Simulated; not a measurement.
Reaction (hydrogenolysis of a C–C bond): `O[B-]1(Cl)OC=CC=[O+]1` + H₂ → `C=COB(O)Cl` + `C=O`

Calculated with an electronic-structure code (gas phase, PBE0-D4/def2-TZVP geometries, no zero-point term in ΔE). CBS: MP2 limit from def2 TZ/QZ plus the TZ coupled-cluster correction, frozen cores. This one scheme is used for every species. Functionals use def2-TZVPP. One conformer a species, not always the lowest.

`O[B-]1(Cl)OC=CC=[O+]1`:

```xyz
12

O     1.560    1.426    1.199
B     0.374    0.958    0.664
Cl   -1.126    2.000    0.987
O     0.074   -0.429    1.210
C    -0.446   -1.338    0.490
C    -0.614   -1.231   -0.878
C    -0.034   -0.132   -1.486
O     0.501    0.826   -0.846
H     1.450    2.254    1.666
H    -0.718   -2.249    1.023
H    -1.050   -2.030   -1.457
H     0.030   -0.055   -2.571
```

H₂:

```xyz
2

H    -0.138    0.259    0.230
H     0.138   -0.259   -0.230
```

`C=COB(O)Cl`:

```xyz
10

C     0.970    1.850   -0.449
C     0.467    0.753    0.089
O    -0.264   -0.128   -0.657
B    -0.785   -1.262   -0.135
O    -0.608   -1.590    1.165
Cl   -1.711   -2.302   -1.225
H     0.818    2.086   -1.494
H     1.544    2.530    0.164
H     0.597    0.482    1.132
H    -1.028   -2.418    1.410
```

`C=O`:

```xyz
4

C    -0.003   -0.003    0.002
O     0.762    0.808   -0.429
H    -0.120   -0.182    1.090
H    -0.639   -0.622   -0.663
```

```csv
level,ΔE (kJ/mol)
r2SCAN,60.2
HF/def2-QZVPP,-10.7
```

(1) What does CCSD(T)/CBS give? (Estimate.)

Largest T1 diagnostic among the species: 0.017.

Answers

(1) Computed: +32.6 kJ/mol. The listed levels differ from it by 27.6, -43.3 kJ/mol.

The D4 term adds +19.1 kJ/mol with B3LYP and +10.1 kJ/mol with PBE0; it sums over pairs of atoms, weighted by their polarisabilities, and B3LYP, whose exchange is more repulsive, gets the larger term. In def2-TZVPP, CCSD(T) changes the Hartree–Fock value by +39.9 kJ/mol (the triples alone add +12.8 kJ/mol) and MP2 changes it by +52.1 kJ/mol.

B3LYP here is the variant with VWN-RPA as its local correlation; programs differ in this.

CCSD(T)/CBS has its own doubt, a few kJ/mol and more with outer-core shells, so smaller differences from it don't rank the levels.

Wall times of runs on species here (2 to 12 atoms): PBE0-D4/def2-TZVPP single point (4 runs), 0.05 to 2.8 s each on 2 to 8 threads; CCSD(T)/def2-QZVPP single point (2 runs), 0.15 to 7 s each on 2 threads; PBE0-D4/def2-TZVP vibrational analysis (3 runs), 0.15 s to 2.8 min each on 2 to 8 threads; PBE0-D4/def2-TZVP relaxation (4 runs), 0.15 to 75 s each on 2 to 8 threads; MP2/def2-QZVPP single point (2 runs), 18 to 20 s each on 4 to 8 threads; CCSD(T)/def2-TZVPP single point (4 runs), 0.1 s to 5.4 min each on 2 to 8 threads. They ran on AMD EPYC 7B13 or Arm Neoverse V2 (where recorded). Some hosts were shared, so the times are rough. The program was a development build.
